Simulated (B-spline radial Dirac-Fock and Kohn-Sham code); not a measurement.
Z = 106 (seaborgium), transition energy 500 keV. The computed values come from a radial atomic solver: a Dirac-Hartree-Slater potential of the neutral atom with a Latter tail (no hole, which puts coefficients of high multipoles low close above an edge), finite nucleus with surface currents. Subshells that would emit electrons below 1 keV are left out.

Question: A pure transition shows α(K) = 0.0488, L1/L2 = 0.509 and L1/L3 = 2.92. What is its multipolarity?
A. E2
B. M3
C. E4
D. M1
E. M2
F. M4
G. E3
H. E1

Answer: A. For comparison, α(K), L1/L2, L1/L3 are E1 0.0162, 3.09, 8.67; E3 0.117, 0.325, 2.83; E4 0.241, 0.261, 2.61; M1 0.671, 5.39, 416; M2 1.31, 4.79, 24.9; M3 2.10, 3.66, 5.09; M4 3.41, 2.95, 2.10.
